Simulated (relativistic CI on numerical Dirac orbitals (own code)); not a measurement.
## Radial parameters of Hs⁴¹⁺

Method of calculation: Dirac-Coulomb-Breit CI, separate exchange-only KLI orbitals for each configuration, QED by a radiative potential, unscaled Slater integrals (own radial code, finite nucleus).

Slater integrals F^k, G^k are unscaled and averaged over j, outside the closed core [Kr] 4d10; ζ comes from projecting the Hamiltonian with its Breit term on Σ l·s of the shell.

- 4f14 5s2 5p5: ζ(5p) = 1.0967e+06 cm⁻¹; <r>(5p) = 0.5017, <r^2>(5p) = 0.2826 (bohr units).
- 4f14 5s2 5p4 5d: F^2(5p,5p) = 206050, ζ(5p) = 1.0982e+06, F^2(5p,5d) = 195940, G^1(5p,5d) = 240840, G^3(5p,5d) = 154410, ζ(5d) = 111520 cm⁻¹; <r>(5p) = 0.5016, <r^2>(5p) = 0.2824, <r>(5d) = 0.5398, <r^2>(5d) = 0.3281 (bohr units).
- 4f14 5s2 5p4 5f: F^2(5p,5p) = 206020, ζ(5p) = 1.0994e+06, F^2(5p,5f) = 188520, G^2(5p,5f) = 175030, G^4(5p,5f) = 123210, ζ(5f) = 21087 cm⁻¹; <r>(5p) = 0.5016, <r^2>(5p) = 0.2825, <r>(5f) = 0.5598, <r^2>(5f) = 0.3557 (bohr units).

Averages of the first 10 configurations, taken without configuration mixing, which lowers the lowest level and can move excited configurations by several eV; other configurations of the list can lie among them:

```json
{"Configuration": "4f14 5s2 5p5", "Parity": "odd", "States": "6", "Average energy above the lowest level (eV)": "68.7"}
{"Configuration": "4f14 5s 5p6", "Parity": "even", "States": "2", "Average energy above the lowest level (eV)": "318.7"}
{"Configuration": "4f14 5s2 5p4 5d", "Parity": "even", "States": "150", "Average energy above the lowest level (eV)": "314.3"}
{"Configuration": "4f14 5s2 5p4 5f", "Parity": "odd", "States": "210", "Average energy above the lowest level (eV)": "530.4"}
{"Configuration": "4f14 5s 5p5 5d", "Parity": "odd", "States": "120", "Average energy above the lowest level (eV)": "560.6"}
{"Configuration": "4f14 5s2 5p4 5g", "Parity": "even", "States": "270", "Average energy above the lowest level (eV)": "722.7"}
{"Configuration": "4f14 5s 5p5 5f", "Parity": "even", "States": "168", "Average energy above the lowest level (eV)": "777.3"}
{"Configuration": "4f14 5s2 5p3 5d 5f", "Parity": "even", "States": "2800", "Average energy above the lowest level (eV)": "776.9"}
{"Configuration": "4f14 5s 5p5 5g", "Parity": "odd", "States": "216", "Average energy above the lowest level (eV)": "969.6"}
{"Configuration": "4f14 5s2 5p4 6s", "Parity": "even", "States": "30", "Average energy above the lowest level (eV)": "608.8"}
```

Run time: the run behind this took 1.2 s of wall time on one thread of Arm Neoverse V1. The host was shared, so the time is rough.
